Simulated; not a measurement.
All-electron atom: the protactinium ion Pa3+ in [Rn] 6d2 (not the ground configuration).

Calculated with a radial shooting solver on a logarithmic mesh with Libxc functionals: Dirac Kohn-Sham, Wu-Cohen GGA, spin-unpolarised, spherical densities, finite nucleus; open shells fill j = l - 1/2 first; Fermi nuclear charge, rms radius 5.6995 fm.

Energy parts (Ry):
part                        energy
total                  -54566.3671
kinetic                 66351.4266
electron-nucleus      -140184.1696
Hartree                 20198.6387
exchange-correlation     -932.2629

Orbitals (lengths in bohr, moments of r in powers of bohr; r(90%) holds 90 % of the orbital's charge):
| orbital | occ. | eigenvalue (Ry) | r(90%) |
|---|---|---|---|
| 1s1/2 | 2 | -8279.764 | 0.0257 |
| 2s1/2 | 2 | -1541.957 | 0.0909 |
| 2p1/2 | 2 | -1488.016 | 0.0788 |
| 2p3/2 | 4 | -1221.579 | 0.0922 |
| 3s1/2 | 2 | -389.5378 | 0.221 |
| 3p1/2 | 2 | -364.6646 | 0.213 |
| 3p3/2 | 4 | -303.4648 | 0.238 |
| 3d3/2 | 4 | -263.3002 | 0.213 |
| 3d5/2 | 6 | -250.8081 | 0.220 |
| 4s1/2 | 2 | -100.2599 | 0.467 |
| 4p1/2 | 2 | -89.02638 | 0.470 |
| 4p3/2 | 4 | -73.15628 | 0.521 |
| 4d3/2 | 4 | -55.05242 | 0.531 |
| 4d5/2 | 6 | -52.12412 | 0.546 |
| 4f5/2 | 6 | -28.35932 | 0.559 |
| 4f7/2 | 8 | -27.60425 | 0.567 |
| 5s1/2 | 2 | -23.90931 | 0.963 |
| 5p1/2 | 2 | -19.57240 | 1.01 |
| 5p3/2 | 4 | -15.85596 | 1.12 |
| 5d3/2 | 4 | -9.45749 | 1.29 |
| 5d5/2 | 6 | -8.90245 | 1.33 |
| 6s1/2 | 2 | -5.40683 | 2.08 |
| 6p1/2 | 2 | -4.10131 | 2.32 |
| 6p3/2 | 4 | -3.41764 | 2.59 |
| 6d3/2 | 2 | -1.84228 | 3.49 |
| 6d5/2 | 0 | -1.77341 | 3.60 |

The highest occupied level is 6d3/2 at -25.065 eV. The electron density at the nucleus is 5.719e+06 e/bohr^3. The density falls to 0.001 e/bohr^3 at r = 3.95 bohr.

Run time: the run behind this took 0.17 s of wall time on one thread (processor not recorded).
